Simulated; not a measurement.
## Nudged elastic band run: CuH3O2

The input (input.yaml):

```yaml
crystal:
  periodic: [false, false, false]
  atoms:
    - { symbol: O, position_ang: [-1.901763, -1.075254, -0.494228] }
    - { symbol: Cu, position_ang: [-0.331169, -0.396554, -0.029646] }
    - { symbol: O, position_ang: [1.432373, 0.217678, 0.540997] }
    - { symbol: H, position_ang: [-2.3927, -0.362286, -0.94779] }
    - { symbol: H, position_ang: [1.91478, 0.556864, -0.240697] }
    - { symbol: H, position_ang: [1.320579, 0.995552, 1.125163] }
basis:
  gaussian: { orbitals: def2-SVP }
hamiltonian:
  xc: pbe
  dispersion: d4
neb:
  order_check: false
  images: 7
  f_tol: 0.05
  max_iterations: 60
  initial_path: idpp
  max_displacement: 0.02
  optimiser: lbfgs
  final_atoms:
    - { symbol: O, position_ang: [-2.02172989, -0.30300365, -0.81577731] }
    - { symbol: Cu, position_ang: [-0.38887709, -0.14216705, -0.14295243] }
    - { symbol: O, position_ang: [1.40897852, 0.17797013, 0.54681934] }
    - { symbol: H, position_ang: [-2.31183116, -1.2146866, -0.61517425] }
    - { symbol: H, position_ang: [1.97866677, 0.48450541, -0.18880823] }
    - { symbol: H, position_ang: [1.37689285, 0.93338176, 1.16969189] }
```

Command:

```bash
$ dft run input.yaml --threads 1 --pin off --max-ram 2048MiB --backend cpu --events-out ev --progress --plain --runs-dir out
```

Output, in part (warnings, iteration lines, the closing report on the highest movable image, with atoms numbered from 0):

```
NEB end point (image 0): max|allowed force component| = 7.216e-3 eV/Å (the criterion of neb.relax_end_points is 1.000e-2)
NEB end point (image 8): max|allowed force component| = 3.432e-3 eV/Å (the criterion of neb.relax_end_points is 1.000e-2)
NEB iter   1: max|band force component| = 3.952e-1 eV/Å  barrier→ = 0.0860 eV  barrier← = 0.0937 eV  CI = image 4  Δτ_max = 0.0071 Å  (236 SCF iters)
NEB iter   2: max|band force component| = 3.788e-1 eV/Å  barrier→ = 0.0796 eV  barrier← = 0.0874 eV  CI = image 4  Δτ_max = 0.0200 Å  (212 SCF iters)
NEB iter   3: max|band force component| = 3.816e-1 eV/Å  barrier→ = 0.0670 eV  barrier← = 0.0747 eV  CI = image 4  Δτ_max = 0.0063 Å  (209 SCF iters)
NEB iter   4: max|band force component| = 3.222e-1 eV/Å  barrier→ = 0.0624 eV  barrier← = 0.0701 eV  CI = image 4  Δτ_max = 0.0112 Å  (217 SCF iters)
NEB iter   5: max|band force component| = 3.579e-1 eV/Å  barrier→ = 0.0572 eV  barrier← = 0.0650 eV  CI = image 4  Δτ_max = 0.0053 Å  (217 SCF iters)
NEB iter   6: max|band force component| = 2.654e-1 eV/Å  barrier→ = 0.0537 eV  barrier← = 0.0615 eV  CI = image 4  Δτ_max = 0.0074 Å  (217 SCF iters)
NEB iter   7: max|band force component| = 2.654e-1 eV/Å  barrier→ = 0.0504 eV  barrier← = 0.0582 eV  CI = image 4  Δτ_max = 0.0043 Å  (216 SCF iters)
NEB iter   8: max|band force component| = 2.313e-1 eV/Å  barrier→ = 0.0479 eV  barrier← = 0.0556 eV  CI = image 4  Δτ_max = 0.0076 Å  (217 SCF iters)
NEB iter   9: max|band force component| = 2.636e-1 eV/Å  barrier→ = 0.0450 eV  barrier← = 0.0527 eV  CI = image 4  Δτ_max = 0.0039 Å  (218 SCF iters)
NEB iter  10: max|band force component| = 2.123e-1 eV/Å  barrier→ = 0.0428 eV  barrier← = 0.0506 eV  CI = image 4  Δτ_max = 0.0058 Å  (217 SCF iters)
NEB iter  11: max|band force component| = 2.085e-1 eV/Å  barrier→ = 0.0407 eV  barrier← = 0.0484 eV  CI = image 4  Δτ_max = 0.0200 Å  (210 SCF iters)
NEB iter  12: max|band force component| = 2.360e-1 eV/Å  barrier→ = 0.0341 eV  barrier← = 0.0418 eV  CI = image 4  Δτ_max = 0.0043 Å  (210 SCF iters)
NEB iter  13: max|band force component| = 1.544e-1 eV/Å  barrier→ = 0.0323 eV  barrier← = 0.0401 eV  CI = image 4  Δτ_max = 0.0018 Å  (219 SCF iters)
NEB iter  14: max|band force component| = 1.342e-1 eV/Å  barrier→ = 0.0315 eV  barrier← = 0.0393 eV  CI = image 4  Δτ_max = 0.0200 Å  (148 SCF iters)
NEB iter  15: max|band force component| = 1.280e-1 eV/Å  barrier→ = 0.0257 eV  barrier← = 0.0335 eV  CI = image 4  Δτ_max = 0.0200 Å  (209 SCF iters)
NEB iter  16: max|band force component| = 1.670e-1 eV/Å  barrier→ = 0.0214 eV  barrier← = 0.0292 eV  CI = image 4  Δτ_max = 0.0031 Å  (208 SCF iters)
NEB iter  17: max|band force component| = 8.665e-2 eV/Å  barrier→ = 0.0207 eV  barrier← = 0.0284 eV  CI = image 4  Δτ_max = 0.0010 Å  (200 SCF iters)
NEB iter  18: max|band force component| = 7.289e-2 eV/Å  barrier→ = 0.0204 eV  barrier← = 0.0281 eV  CI = image 4  Δτ_max = 0.0145 Å  (135 SCF iters)
NEB iter  19: max|band force component| = 1.821e-1 eV/Å  barrier→ = 0.0184 eV  barrier← = 0.0262 eV  CI = image 4  Δτ_max = 0.0039 Å  (210 SCF iters)
NEB iter  20: max|band force component| = 9.635e-2 eV/Å  barrier→ = 0.0177 eV  barrier← = 0.0255 eV  CI = image 4  Δτ_max = 0.0009 Å  (193 SCF iters)
NEB iter  21: max|band force component| = 6.473e-2 eV/Å  barrier→ = 0.0175 eV  barrier← = 0.0252 eV  CI = image 4  Δτ_max = 0.0030 Å  (132 SCF iters)
NEB iter  22: max|band force component| = 7.821e-2 eV/Å  barrier→ = 0.0170 eV  barrier← = 0.0248 eV  CI = image 4  Δτ_max = 0.0015 Å  (200 SCF iters)
NEB iter  23: max|band force component| = 5.916e-2 eV/Å  barrier→ = 0.0168 eV  barrier← = 0.0245 eV  CI = image 4  Δτ_max = 0.0016 Å  (167 SCF iters)
NEB iter  24: max|band force component| = 7.228e-2 eV/Å  barrier→ = 0.0166 eV  barrier← = 0.0243 eV  CI = image 4  Δτ_max = 0.0014 Å  (146 SCF iters)
NEB iter  25: max|band force component| = 5.656e-2 eV/Å  barrier→ = 0.0163 eV  barrier← = 0.0241 eV  CI = image 4  Δτ_max = 0.0014 Å  (166 SCF iters)
NEB iter  26: max|band force component| = 7.240e-2 eV/Å  barrier→ = 0.0161 eV  barrier← = 0.0239 eV  CI = image 4  Δτ_max = 0.0015 Å  (139 SCF iters)
NEB iter  27: max|band force component| = 5.457e-2 eV/Å  barrier→ = 0.0159 eV  barrier← = 0.0237 eV  CI = image 4  Δτ_max = 0.0014 Å  (154 SCF iters)
NEB iter  28: max|band force component| = 6.705e-2 eV/Å  barrier→ = 0.0157 eV  barrier← = 0.0235 eV  CI = image 4  Δτ_max = 0.0013 Å  (144 SCF iters)
NEB iter  29: max|band force component| = 5.316e-2 eV/Å  barrier→ = 0.0155 eV  barrier← = 0.0233 eV  CI = image 4  Δτ_max = 0.0014 Å  (147 SCF iters)
NEB iter  30: max|band force component| = 6.842e-2 eV/Å  barrier→ = 0.0154 eV  barrier← = 0.0231 eV  CI = image 4  Δτ_max = 0.0014 Å  (138 SCF iters)
NEB iter  31: max|band force component| = 5.097e-2 eV/Å  barrier→ = 0.0152 eV  barrier← = 0.0229 eV  CI = image 4  Δτ_max = 0.0014 Å  (145 SCF iters)
NEB iter  32: max|band force component| = 6.268e-2 eV/Å  barrier→ = 0.0150 eV  barrier← = 0.0228 eV  CI = image 4  Δτ_max = 0.0012 Å  (142 SCF iters)
NEB iter  33: max|band force component| = 5.166e-2 eV/Å  barrier→ = 0.0148 eV  barrier← = 0.0226 eV  CI = image 4  Δτ_max = 0.0014 Å  (148 SCF iters)
NEB iter  34: max|band force component| = 6.485e-2 eV/Å  barrier→ = 0.0147 eV  barrier← = 0.0224 eV  CI = image 4  Δτ_max = 0.0013 Å  (136 SCF iters)
NEB iter  35: max|band force component| = 4.928e-2 eV/Å  barrier→ = 0.0145 eV  barrier← = 0.0222 eV  CI = image 4  Δτ_max = 0.0000 Å  (334 SCF iters)
Total energy: -48763.29447961 eV, -1792.0180191776 hartree
Atom 0 at    -1.673329    -0.653208    -1.288153 Å, force    -0.010089     0.004516    -0.007554 eV/Å
Atom 1 at    -0.355594    -0.241918    -0.174190 Å, force     0.021377    -0.024659    -0.032207 eV/Å
Atom 2 at     1.269037     0.052022     0.879723 Å, force    -0.024415     0.021832     0.026750 eV/Å
Atom 3 at    -2.490742    -0.222508    -0.972259 Å, force     0.018954     0.019452     0.042345 eV/Å
Atom 4 at     2.006161     0.052796     0.234620 Å, force     0.040866     0.000721     0.006445 eV/Å
Atom 5 at     1.286567     0.948817     1.274059 Å, force    -0.046692    -0.021863    -0.035780 eV/Å
Dipole moment:     0.908757     0.628173     0.652941 e Å
```

The run converged. The order of the stationary point at the top wasn't checked.

Final band:

```json
{"image": "0", "path coordinate (Å)": "0.00", "energy (kJ/mol)": "0.0"}
{"image": "1", "path coordinate (Å)": "0.22", "energy (kJ/mol)": "0.4"}
{"image": "2", "path coordinate (Å)": "0.43", "energy (kJ/mol)": "1.0"}
{"image": "3", "path coordinate (Å)": "0.65", "energy (kJ/mol)": "1.4"}
{"image": "4", "path coordinate (Å)": "0.87", "energy (kJ/mol)": "1.4"}
{"image": "5", "path coordinate (Å)": "1.09", "energy (kJ/mol)": "1.0"}
{"image": "6", "path coordinate (Å)": "1.30", "energy (kJ/mol)": "0.3"}
{"image": "7", "path coordinate (Å)": "1.52", "energy (kJ/mol)": "-0.3"}
{"image": "8", "path coordinate (Å)": "1.73", "energy (kJ/mol)": "-0.7"}
```

Time of the run: 3.6 min on 1 thread of Intel(R) Xeon(R) 6975P-C (Granite Rapids), with other jobs on the host, peak memory 0.14 GiB.
